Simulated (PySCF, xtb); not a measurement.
B(F)3(OMe2) (C2H6BF3O), SMILES COC.FB(F)F (of its parts, which are bonded in the computed structure), neutral, multiplicity 1.

xtb with GFN2-xTB at its own geometry gives an orbital gap of 10.39 eV and a dipole moment of 6.15 D.

Coordinates come from a PBE-D3(BJ)/def2-SVP optimisation. The isomer is the one that the SMILES or the coordinates give; other isomers of the formula were not compared.

Question: What does PySCF with HF/def2-TZVP give? (The exact figures need the calculation; the answer reports its results.)

Answer: gap 17.04 eV (levels -13.69 and 3.34 eV), dipole 5.37 D.
